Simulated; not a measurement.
Problem. The table gives one normalised radial function P(r) = r R(r) (large component) of Bh5+ in [Rn] 5f14 6d2 (r in bohr). All-electron calculation, Dirac Kohn-Sham, PBE, spin-unpolarised, spherical densities, point nucleus; open shells are shared between the two j in proportion to 2j + 1. Program: a radial shooting solver on a logarithmic mesh with Libxc functionals.

| r | P |
|---|---|
| 0.0004688 | 0.0000 |
| 0.0007338 | 0.0000 |
| 0.001148 | 0.0000 |
| 0.001798 | 0.0000 |
| 0.002813 | 0.0000 |
| 0.004404 | 0.0000 |
| 0.006892 | 0.0001 |
| 0.01079 | 0.0005 |
| 0.01688 | 0.0023 |
| 0.02643 | 0.0104 |
| 0.04136 | 0.0425 |
| 0.06474 | 0.1445 |
| 0.1013 | 0.3750 |
| 0.1586 | 0.6424 |
| 0.2482 | 0.4936 |
| 0.3885 | -0.3774 |
| 0.6081 | -1.1591 |
| 0.9519 | -0.9934 |
| 1.49 | -0.4186 |
| 2.332 | -0.0826 |
| 3.65 | -0.0053 |
| 5.713 | -0.0001 |

Which n and l does it have? It may be an empty orbital.

Solution. n = 5, l = 3: the number of nodes gives n - l - 1 = 1, the rise at small r points to l (this Dirac orbital starts as r^gamma with gamma = sqrt((l + 1)^2 - (Z/c)^2) = 3.92; the j = 7/2 orbital of l + 1 starts with the same power, but with a smaller coefficient, and then steepens), and the extent must fit the shell. The curve is that of 5f7/2; the two j differ most near the nucleus, where j = l - 1/2 has the larger amplitude, and in heavy atoms j = l - 1/2 is also the more compact. 5f7/2: eigenvalue -89.542 eV, 1 radial node at r = 0.330 bohr, <r> = 0.836 bohr, 90 % of the charge inside 1.28 bohr.

The calculation behind this needed 0.26 s of wall time on one thread (processor not recorded).
